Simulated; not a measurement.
C3H9AlO2 (`C[CH](C)[Al]([OH])[OH]`). Total charge 0; spin multiplicity 1.

Cartesian coordinates in Å:
```
C -0.4172 -0.2021 -1.6922
C -0.6699 -0.1538 -0.1844
C -1.2269 1.2142 0.2198
Al 0.9335 -0.5972 0.8421
O 0.8596 -1.7977 2.0414
O 2.3560 0.2648 0.4967
H 0.3643 0.5032 -1.9900
H -0.1078 -1.1946 -2.0330
H -1.3236 0.0649 -2.2496
H -1.4202 -0.9141 0.0664
H -0.5053 2.0142 0.0272
H -2.1304 1.4534 -0.3546
H -1.4957 1.2609 1.2793
H 1.5856 -2.0697 2.5986
H 3.1979 0.1537 0.9322
```

Problem. List the harmonic frequencies (cm⁻¹, unscaled) at PBE0-D4/def2-TZVP. (Estimate.)

Solution. The calculation gave: 11i, 105, 111, 212, 239, 249, 287, 305, 319, 357, 390, 553, 571, 622, 829, 896, 903, 921, 991, 991, 1090, 1183, 1240, 1327, 1392, 1412, 1477, 1491, 1495, 1502, 3015, 3016, 3031, 3079, 3081, 3101, 3105, 3970, 3975.

Wall times of runs on this molecule (15 atoms): PBE0-D4/def2-TZVP relaxation, 26 s; PBE0-D4/def2-TZVP vibrational analysis, 3.4 min. They ran on 4 threads of Intel Xeon 6975P-C. The hosts were shared with other jobs. The program was a development build.
